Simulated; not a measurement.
Gas-phase electronic energies from the program, PBE0-D4/def2-TZVP geometries. CCSD(T)/CBS adds triple-zeta CCSD(T) − MP2 to the extrapolated MP2 energy (def2 sets, frozen cores). This one scheme is used for every species. DFT in def2-TZVPP. B3LYP here is the variant with VWN-RPA as its local correlation; programs differ in this. Each species was taken in one conformer, which may not be the lowest.

`C[Si]1(Cl)CO1` + `NBO` → `CNBO` + `Cl[SiH]1CO1`  (substitution at a C–Si bond)

`C[Si]1(Cl)CO1`:

Z-matrix (Å, degrees):
```
C
Si 1 1.842
H 1 1.093 2 110.0
H 1 1.092 2 110.8 3 119.5
H 1 1.091 2 109.7 3 -119.7
Cl 2 2.041 1 110.3 3 -61.9
C 2 1.796 1 127.2 3 138.0
O 2 1.644 1 119.2 3 76.3
H 7 1.088 2 123.2 1 -2.3
H 7 1.088 2 121.5 1 161.2
```

`NBO`:

```xyz
7

N    -0.756    0.378   -0.654
B     0.295    0.111    0.227
O     0.548   -1.191    0.575
H    -1.334   -0.347   -1.044
H    -0.993    1.306   -0.949
H     0.955    1.016    0.663
H     1.284   -1.272    1.181
```

`CNBO`:

Z-matrix (Å, degrees):
```
C
N 1 1.440
H 1 1.095 2 112.0
H 1 1.091 2 109.1 3 119.3
H 1 1.095 2 112.0 3 -121.5
B 2 1.395 1 126.3 3 -119.4
H 2 1.009 1 115.2 3 60.6
O 6 1.374 2 118.7 1 -180.0
H 6 1.203 2 119.7 1 0.0
H 8 0.957 6 112.4 2 -180.0
```

`Cl[SiH]1CO1`:

```xyz
7

Cl    0.178    1.167   -2.214
Si    0.616    0.293   -0.436
C    -0.632   -0.540    0.548
O    -0.166    0.834    0.903
H     2.069    0.074   -0.351
H    -1.673   -0.555    0.236
H    -0.392   -1.273    1.315
```

(1) Is it downhill or uphill in electronic energy at CCSD(T)/CBS, and by how much? (Estimate.)

(2) What do these levels give: PBE-D4, ωB97X-V, ωB97M-V, B2PLYP, B3LYP, CCSD(T)/def2-TZVPP? (An estimate is asked.)

Largest T1 diagnostic among the species: 0.013.

Answers

(1) The calculation gave: Uphill: ΔE = +22.1 kcal/mol.

(2) The calculation gave: PBE-D4 21.5, ωB97X-V 21.3, ωB97M-V 22.5, B2PLYP 21.4, B3LYP 20.6, CCSD(T)/def2-TZVPP 21.6 kcal/mol.

In def2-TZVPP, CCSD(T) changes the Hartree–Fock value by +1.5 kcal/mol (the triples alone add +0.2 kcal/mol) and MP2 changes it by +2.7 kcal/mol. The D4 term adds +0.8 kcal/mol with B3LYP and +0.5 kcal/mol with PBE0; it sums over pairs of atoms, weighted by their polarisabilities, and B3LYP, whose exchange is more repulsive, gets the larger term.

Wall times of runs on species here (7 to 10 atoms): PBE-D4/def2-TZVPP single point (4 runs), 1.1 to 2.6 s each on 2 to 4 threads; PBE0-D4/def2-TZVPP single point (4 runs), 1.1 to 3 s each on 2 to 4 threads; wB97X-V/def2-TZVPP single point (4 runs), 2.9 to 8.5 s each on 2 to 4 threads; wB97M-V/def2-TZVPP single point (4 runs), 3.6 to 13 s each on 2 to 4 threads; CCSD(T)/def2-TZVPP single point (4 runs), 18 s to 2.1 min each on 2 to 4 threads; PBE0-D4/def2-TZVP vibrational analysis (3 runs), 44 to 99 s each on 2 threads. They ran on AMD EPYC 9B45 or Arm Neoverse V1 (where recorded). Some hosts were shared, so the times are rough. The program was a development build.
